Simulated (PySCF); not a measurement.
Screening by computed properties: pick the candidate that meets the target.

Species are written as SMILES; each is one conformer at its optimised geometry, gas phase, non-relativistic unless stated. Electronic properties by PySCF.

Dipoles, sizes and rotational constants follow the conformer. The torsions of the flexible species, by atom-mapped SMILES:
- `[CH3:1][CH2:2][C@H:3]([CH3:4])[N:5]1[CH2:6][CH2:7]1`: C1–C2–C3–C4 -67°, C2–C3–N5–C6 -83°
- `[H]/[N:7]=[CH:6]/[CH2:5][CH2:4][O:3][SiH2:2][CH3:1]`: C1–Si2–O3–C4 -178°, Si2–O3–C4–C5 -176°, O3–C4–C5–C6 67°, C4–C5–C6–N7 129°

Question: Wanted: HOMO–LUMO gap below 10.4 eV (wB97X-D/def2-SVPD) and lowest singlet excitation below 5 eV (TDDFT wB97X-D/def2-SVPD), at GFN2-xTB geometries. Which candidate meets both?
A. `P#CC1CCC1`
B. `[H]/N=C/CCO[SiH2]C`
C. `CC#C[Si@](C)(F)Cl`
D. `CC[C@H](C)N1CC1`

Answer: A. Computed values:
```
           species  HOMO–LUMO gap  lowest singlet excitation
         P#CC1CCC1        9.84 eV                    4.25 eV
[H]/N=C/CCO[SiH2]C       10.93 eV                    5.25 eV
   CC[C@H](C)N1CC1       11.07 eV                    7.11 eV
 CC#C[Si@](C)(F)Cl       11.50 eV                    5.99 eV
```

Question: Wanted: dipole moment between 1 D and 2.6 D (wB97X-D/def2-SVPD) and static isotropic polarisability above 85 au (wB97X-D/def2-SVPD), at GFN2-xTB geometries. Which candidate meets both?
A. `P#CC1CCC1`
B. `CC#C[Si@](C)(F)Cl`
C. `Cc1cccs1`
D. `CC[C@H](C)N1CC1`
E. `[H]/N=C/CCO[SiH2]C`

Answer: E. Computed values:
```
           species  dipole moment  static isotropic polarisability
          Cc1cccs1         0.75 D                          73.9 au
   CC[C@H](C)N1CC1         1.07 D                          79.2 au
[H]/N=C/CCO[SiH2]C         1.79 D                          86.2 au
         P#CC1CCC1         1.95 D                          81.8 au
 CC#C[Si@](C)(F)Cl         3.22 D                          84.5 au
```

Question: Wanted: electronic spatial extent ⟨r²⟩ about the centre of nuclear charge above 1450 bohr² (wB97X-D/def2-SVPD) and HOMO energy below -9.2 eV (wB97X-D/def2-SVPD), at GFN2-xTB geometries. Which candidate meets both?
A. `CC#C[Si@](C)(F)Cl`
B. `Cc1cccs1`
C. `CC[C@H](C)N1CC1`
D. `[H]/N=C/CCO[SiH2]C`
E. `P#CC1CCC1`

Answer: D. Computed values:
| species | electronic spatial extent ⟨r²⟩ about the centre of nuclear charge | HOMO energy |
| --- | --- | --- |
| Cc1cccs1 | 627 bohr² | -8.38 eV |
| P#CC1CCC1 | 851 bohr² | -9.07 eV |
| CC[C@H](C)N1CC1 | 947 bohr² | -8.59 eV |
| CC#C[Si@](C)(F)Cl | 1428 bohr² | -9.99 eV |
| [H]/N=C/CCO[SiH2]C | 1475 bohr² | -9.24 eV |

Question: Wanted: smallest rotational constant below 0.83 GHz (GFN2-xTB) and lowest triplet excitation (Tamm–Dancoff) below 6 eV (TDA wB97X-D/def2-SVPD), at GFN2-xTB geometries. Which candidate meets both?
A. `CC#C[Si@](C)(F)Cl`
B. `[H]/N=C/CCO[SiH2]C`
C. `Cc1cccs1`
D. `CC[C@H](C)N1CC1`

Answer: B. Computed values:
```csv
species,smallest rotational constant,lowest triplet excitation (Tamm–Dancoff)
[H]/N=C/CCO[SiH2]C,0.795 GHz,4.50 eV
CC#C[Si@](C)(F)Cl,0.856 GHz,5.07 eV
CC[C@H](C)N1CC1,1.379 GHz,7.01 eV
Cc1cccs1,2.004 GHz,3.77 eV
```

Cost: 5 timed runs behind this (TDDFT wB97X-D/def2-SVPD; inputs of 12 to 20 atoms) took 21 s to 1.7 min of wall time each (median 52 s), on one thread of Arm Neoverse V1 or Intel Xeon Platinum 8488C (where recorded). Some hosts were shared with other jobs.
